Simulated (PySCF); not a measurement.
## Structure from NMR data

Molecular formula: C$_{4}$H$_{6}$F$_{2}$O$_{2}$Si. Simulated spectra:

$^{1}$H NMR (400 MHz, computed): δ 5.42 (m, 1H), 4.94 (m, 1H), 4.77 (m, 1H), 3.91 (s, 3H).

$^{13}$C{$^{1}$H} NMR (computed): δ 171.0 (C), 89.1 (CH), 80.8 (CH), 55.7 (CH3).

- geometry from GFN2-xTB
- shielding tensors at PBE0/pcSseg-1 (GIAO)
- program: PySCF 2.14
- one averaged value for each set of equivalent atoms, non-relativistic, gas phase, a single conformation

Shifts are taken against calculated references (same method and geometry level): $^{1}$H and $^{13}$C vs TMS.

Q: Which of these isomers gave the spectra?
A. CC([SiH2]OC=O)=C(F)F
B. O=C/C(=C\O[SiH3])C(F)F
C. O=CO[C@@]1(F)[SiH2]C[C@H]1F
D. O=CO[C@@]1(F)[SiH2]C[C@@H]1F
E. COC1=C[C@@H](F)[Si@@H](F)O1
F. O=C(O)/C=C(\F)C[SiH2]F

A: E. 

- The formula gives 2 degrees of unsaturation (1 ring in the answer).
- 4 carbon signals for 4 carbons: no two carbons are equivalent.
- Carbon types of the structure: 1 × C, 2 × CH, 1 × CH3, leaving 1 H on heteroatoms.
- δC 171.0: alkene carbon bearing oxygen; an sp2 carbon further deshielded by the attached heteroatom.
- δC 89.1: allylic sp3 CH bonded to F and Si; deshielded by the electronegative neighbour.
- δC 80.8: β carbon of an enol-ether or enamine type C=C; the O or N lone pair pushes π density onto this β carbon and shields it.
- δC 55.7: methyl carbon bonded to O; the inductive effect lowers its shielding.
- δH 3.91: hydrogen on a methyl carbon bonded to O; its carbon carries O, which withdraws density.

The others: O=CO[C@@]1(F)[SiH2]C[C@H]1F would give 6 signals for carbon-bound and other non-exchanging H, not 4; CC([SiH2]OC=O)=C(F)F would give 3 signals for carbon-bound and other non-exchanging H, not 4; O=C/C(=C\O[SiH3])C(F)F has carbons computed at 192.2, 177.7, 120.5, 120.1, with a different DEPT pattern; O=CO[C@@]1(F)[SiH2]C[C@@H]1F would give 6 signals for carbon-bound and other non-exchanging H, not 4; O=C(O)/C=C(\F)C[SiH2]F would give 3 signals for carbon-bound and other non-exchanging H, not 4.

Splittings by $^{19}$F in the carbon and heteronuclear signals aren't shown, as no couplings were computed. Shifts are as computed. Against solution values, carbons near 30 ppm lie about +3 ppm off and those near 130 ppm about +5 ppm. Of 1309 compounds with measured shifts, 239 miss one by over three times the rms of a fit or turn the order of signals round; such compounds aren't used in these exercises. Multiplicities follow the n + 1 count of equivalent neighbours, as no J values were calculated; m marks all less simple cases, F and P coupling included.

Run times: 6 timed runs behind this (PBE0/pcSseg-1 NMR shielding; inputs of 15 atoms) took 46 to 71 s of wall time each (median 56 s), on one thread of Arm Neoverse N1 (where recorded). Some hosts were shared with other jobs.
